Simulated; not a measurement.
Reaction (formal exchange of groups at the Al–C bond): `C=C[C](=C)[AlH2]` + `CO[SiH2]BO` → `CO[SiH2][BH][AlH2]` + `C=CC(=C)O`

Program: an electronic-structure code. Geometries: PBE0-D4/def2-TZVP. ΔE: electronic, gas phase. CCSD(T)/CBS is the MP2 limit (def2-TZVPP, def2-QZVPP) plus CCSD(T) − MP2 in def2-TZVPP, frozen cores. Functionals use def2-TZVPP. B3LYP here is the variant with VWN-RPA as its local correlation; programs differ in this. Each species was taken in one conformer, which may not be the lowest.

`C=C[C](=C)[AlH2]`:

Cartesian coordinates in Å:
```
C 0.968 -1.109 1.410
C 0.155 -0.075 1.197
C -0.301 0.381 -0.112
C -1.121 1.443 -0.193
Al 0.170 -0.420 -1.829
H 1.359 -1.704 0.591
H 1.268 -1.394 2.412
H -0.209 0.489 2.058
H -1.460 1.980 0.694
H -1.488 1.820 -1.143
H 1.120 -1.683 -1.976
H -0.461 0.273 -3.110
```

`CO[SiH2]BO`:

Cartesian coordinates in Å:
```
C 1.705 0.615 0.883
O 0.459 0.049 0.553
Si -0.261 0.202 -0.938
B -1.959 -0.856 -0.611
O -2.079 -1.378 0.626
H 1.937 0.368 1.921
H 1.685 1.706 0.782
H 2.503 0.220 0.244
H -0.459 1.648 -1.262
H 0.640 -0.345 -1.998
H -2.854 -1.067 -1.380
H -1.316 -1.162 1.180
```

`CO[SiH2][BH][AlH2]`:

Z-matrix (Å, degrees):
```
C
O 1 1.407
H 1 1.097 2 111.7
H 1 1.091 2 108.3 3 119.4
H 1 1.097 2 111.4 3 -121.4
Si 2 1.649 1 122.3 3 55.6
B 6 1.998 2 117.8 1 -57.0
H 6 1.487 2 104.7 1 177.3
H 6 1.503 2 110.3 1 61.2
Al 7 2.109 6 123.3 2 -166.9
H 7 1.203 6 118.4 2 16.0
H 10 1.592 7 121.3 6 -86.2
H 10 1.593 7 120.0 6 93.5
```

`C=CC(=C)O`:

Cartesian coordinates in Å:
```
C 0.899 1.695 0.291
C 0.575 0.441 0.587
C -0.307 -0.392 -0.216
C -0.609 -1.652 0.118
O -0.785 0.230 -1.322
H 0.510 2.181 -0.596
H 1.563 2.266 0.929
H 0.971 -0.036 1.478
H -0.193 -2.088 1.015
H -1.267 -2.266 -0.485
H -1.357 -0.378 -1.799
```

(1) Is it downhill or uphill in electronic energy at CCSD(T)/CBS, and by how much? (An estimate is asked.)

(2) What do these levels give: r2SCAN-D4, B2PLYP, r2SCAN, B3LYP, CCSD/def2-TZVPP, CCSD(T)/def2-TZVPP, HF/def2-QZVPP, MP2/def2-QZVPP, SCS-MP2/def2-QZVPP, HF/CBS(def2), MP2/CBS(def2), CCSD/CBS(def2)? (Best estimate.)

Largest T1 diagnostic among the species: 0.013.

Answers

(1) The program gave: Uphill: ΔE = +2.33 eV.

(2) The program gave: r2SCAN-D4 2.19, B2PLYP 2.35, r2SCAN 2.19, B3LYP 2.25, CCSD/def2-TZVPP 2.30, CCSD(T)/def2-TZVPP 2.33, HF/def2-QZVPP 2.24, MP2/def2-QZVPP 2.47, SCS-MP2/def2-QZVPP 2.43, HF/CBS(def2) 2.24, MP2/CBS(def2) 2.47, CCSD/CBS(def2) 2.30 eV.

The D4 term adds +0.03 eV with B3LYP and +0.02 eV with PBE0; it sums over pairs of atoms, weighted by their polarisabilities, and B3LYP, whose exchange is more repulsive, gets the larger term. In def2-TZVPP, CCSD(T) changes the Hartree–Fock value by +0.10 eV (the triples alone add +0.03 eV) and MP2 changes it by +0.24 eV.

Wall times of runs on species here (11 to 13 atoms): PBE0-D4/def2-TZVPP single point (4 runs), 2.4 to 3.7 s each on 2 to 4 threads; r2SCAN-D4/def2-TZVPP single point (4 runs), 3.9 to 6 s each on 2 to 4 threads; MP2/def2-QZVPP single point (4 runs), 10 to 29 s each on 2 to 4 threads, plus one NVIDIA H100 GPU for one of the runs; PBE0-D4/def2-TZVP relaxation (4 runs), 19 to 68 s each on 2 to 4 threads, plus one NVIDIA H100 GPU for one of the runs; CCSD(T)/def2-TZVPP single point (4 runs), 15 s to 3.2 min each on 2 to 4 threads, plus one NVIDIA H100 GPU for one of the runs. They ran on various AMD EPYC, Arm Neoverse and Intel Xeon processors. The hosts and some GPUs were shared with other jobs. The program was a development build.
